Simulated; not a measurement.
Consider the ligand exchange at a B–C bond: `CB[CH](F)[AlH2]` + `N[SiH](O)F` → `CBO[SiH](N)F` + `F[CH2][AlH2]`.

Gas-phase electronic energies from the program, PBE0-D4/def2-TZVP geometries. CCSD(T)/CBS is the MP2 limit (def2-TZVPP, def2-QZVPP) plus CCSD(T) − MP2 in def2-TZVPP, frozen cores. This one scheme is used for every species. DFT in def2-TZVPP. B3LYP here is the variant with VWN-RPA as its local correlation; programs differ in this. One conformer a species, not always the lowest.

```json
{"level": "PBE0-D4", "ΔE (eV)": "-0.93"}
{"level": "ωB97X-V", "ΔE (eV)": "-1.14"}
{"level": "B2PLYP", "ΔE (eV)": "-1.21"}
{"level": "PBE", "ΔE (eV)": "-0.87"}
{"level": "B3LYP", "ΔE (eV)": "-1.26"}
{"level": "HF/def2-QZVPP", "ΔE (eV)": "-1.74"}
{"level": "SCS-MP2/def2-QZVPP", "ΔE (eV)": "-1.18"}
{"level": "MP2/CBS(def2)", "ΔE (eV)": "-1.03"}
```

What does CCSD(T)/CBS give? (An estimate is asked.)

The calculation gave: -1.07 eV. The listed levels differ from it by 0.14, -0.07, -0.14, 0.20, -0.19, -0.67, -0.11, 0.04 eV.

Largest T1 diagnostic among the species: 0.013.

The D4 term adds +0.07 eV with B3LYP and +0.03 eV with PBE0; it sums over pairs of atoms, weighted by their polarisabilities, and B3LYP, whose exchange is more repulsive, gets the larger term. From PBE to PBE0 (25 % exact exchange), in def2-TZVPP and without D4, ΔE moves by −0.10 eV.

CCSD(T)/CBS has its own doubt, a few kJ/mol and more with outer-core shells, so smaller differences from it don't rank the levels.

Wall times of runs on species here (7 to 13 atoms): PBE0-D4/def2-TZVPP single point (4 runs), 1.6 to 3 s each on 2 to 4 threads, plus one NVIDIA H100 GPU for one of the runs; PBE0-D4/def2-TZVP vibrational analysis (2 runs), 45 to 80 s each on 2 threads. They ran on AMD EPYC 7R13 or Arm Neoverse V1. The hosts and some GPUs were shared, and the program was a development build.
